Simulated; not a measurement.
The table gives one normalised radial function P(r) = r R(r) of Ra3+ in [Hg] 6p5 (r in bohr). Calculated with a radial shooting solver on a logarithmic mesh with Libxc functionals: scalar-relativistic Kohn-Sham, exchange-only LDA, spin-polarised, spherical densities, finite nucleus; open shells are filled with parallel spins first (spin-orbit coupling, left out, can overturn this in heavy ions); Fermi nuclear charge, rms radius 5.7211 fm.

r	P
0.001859	0.0001
0.002887	0.0003
0.004519	0.0010
0.007016	0.0033
0.01098	0.0105
0.01705	0.0308
0.02669	0.0847
0.04144	0.1976
0.06486	0.3658
0.1007	0.4250
0.1576	0.0706
0.2448	-0.5353
0.3831	-0.3977
0.5948	0.6539
0.931	1.1504
1.446	0.6267
2.263	0.1270
3.513	0.0077
5.499	0.0001

Which n and l does it have? It may be an empty orbital.

Answer. n = 5, l = 2: the number of nodes gives n - l - 1 = 2, the rise at small r (about r^(l+1), flatter next to the nucleus through relativity) gives l, and the extent must fit the shell. The curve is that of 5d up; the table hardly tells the two spins apart. 5d up: eigenvalue -92.024 eV, 2 radial nodes at r = 0.166, 0.461 bohr, <r> = 0.995 bohr, 90 % of the charge inside 1.46 bohr.

Cost: the run behind this took 1.5 s on one thread (processor not recorded).
